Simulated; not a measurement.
The numbers below are computed, except where a source is named.
Isoelectronic series with 46 electrons, all held in the configuration [Kr] 4d10, which need not be the ground one along the series. Level of theory: scalar-relativistic Kohn-Sham, PBEsol, spin-polarised, spherical densities, point nucleus (a radial shooting solver on a logarithmic mesh with Libxc functionals). Total energies (hartree) and mean radii <r> (bohr) (* marks an orbital that is empty in some or all of the ions):

ion,E (hartree),5s*,4f*,4d,4p,4s,3d
Th44+,-25218.6242,0.5509,0.3050,0.3291,0.3284,0.3122,0.1409
Am49+,-28764.3571,0.5028,0.2799,0.3037,0.3035,0.2865,0.1315
Db59+,-36869.9629,0.4242,0.2406,0.2629,0.2626,0.2431,0.1159
Ds64+,-41517.2174,0.3911,0.2249,0.2462,0.2456,0.2243,0.1093
Mc69+,-46650.9869,0.3610,0.2111,0.2315,0.2304,0.2069,0.1034

Estimate the row of Fm54+.

Answer. E (hartree) -32635.8594; 5s* 0.4610; 4f* 0.2588; 4d 0.2819; 4p 0.2817; 4s 0.2636; 3d 0.1232.

Cost: 6 timed runs behind this needed 0.19 to 0.2 s of wall time each (median 0.19 s), on one thread (processor not recorded).
